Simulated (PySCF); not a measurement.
These are B3LYP-D3(BJ)/def2-TZVP // PBE0-D4/def2-TZVP run with PySCF values and carry that method's errors. Isolated molecules, 0 K electronic values unless said otherwise. B3LYP has the VWN-RPA correlation part, as in Gaussian. Excitations are Tamm–Dancoff values on a coarser integration grid. The basis has no diffuse functions, so Rydberg states are missing or too high.

Reference species (SMILES): `C1=C[CH+]CC=N1` (not the most basic site) (charge +1, multiplicity 1).

```yaml
brightest of the four lowest singlets (TDA): 4.94 eV
LUMO: -9.17 eV
```

Changed species: `c1c[nH+]ccc1` (proton added at N4; the reference has proton added at C2).

Question: Predict the effect on the brightest of the four lowest singlets (TDA) and LUMO.

Answer: the brightest of the four lowest singlets (TDA) increases by 0.82 eV, to 5.76 eV; the LUMO rises by 1.99 eV, to -7.18 eV.
